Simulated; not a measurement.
Calculated with an electronic-structure code (gas phase, PBE0-D4/def2-TZVP geometries, no zero-point term in ΔE). CCSD(T)/CBS adds triple-zeta CCSD(T) − MP2 to the extrapolated MP2 energy (def2 sets, frozen cores). This one scheme is used for every species. Functionals use def2-TZVPP. B3LYP here is the variant with VWN-RPA as its local correlation; programs differ in this. Each species was taken in one conformer, which may not be the lowest.

Consider the substitution at a C–N bond: `CB(C)CN` + HCl → `CB(C)CCl` + NH₃.

Question: Is it downhill or uphill in electronic energy at CCSD(T)/CBS, and by how much? (An estimate is asked.)

Answer: The calculation gave: Downhill: ΔE = -22.3 kJ/mol.

Question: What do these levels give: PBE-D4, B3LYP-D4, ωB97X-V, ωB97M-V, PBE, r2SCAN, PBE0, HF/def2-TZVPP, MP2/def2-TZVPP, MP2/def2-QZVPP, HF/CBS(def2), CCSD/CBS(def2)? (Estimate.)

Answer: The calculation gave: PBE-D4 -21.3, B3LYP-D4 -21.3, ωB97X-V -17.7, ωB97M-V -19.6, PBE -20.5, r2SCAN -21.7, PBE0 -18.3, HF/def2-TZVPP -17.3, MP2/def2-TZVPP -23.6, MP2/def2-QZVPP -24.7, HF/CBS(def2) -16.8, CCSD/CBS(def2) -19.9 kJ/mol.

Largest T1 diagnostic among the species: 0.010.

Wall-clock times of runs on species here (2 to 15 atoms): B97M-V/def2-TZVPP single point (3 runs), 0.7 to 9.5 s each; CCSD(T)/def2-TZVPP single point (4 runs), 0.25 s to 13 min each. They ran on 2 to 4 threads of various AMD EPYC, Arm Neoverse and Intel Xeon processors (where recorded). Some hosts were shared, so the times are rough. The program was a development build.
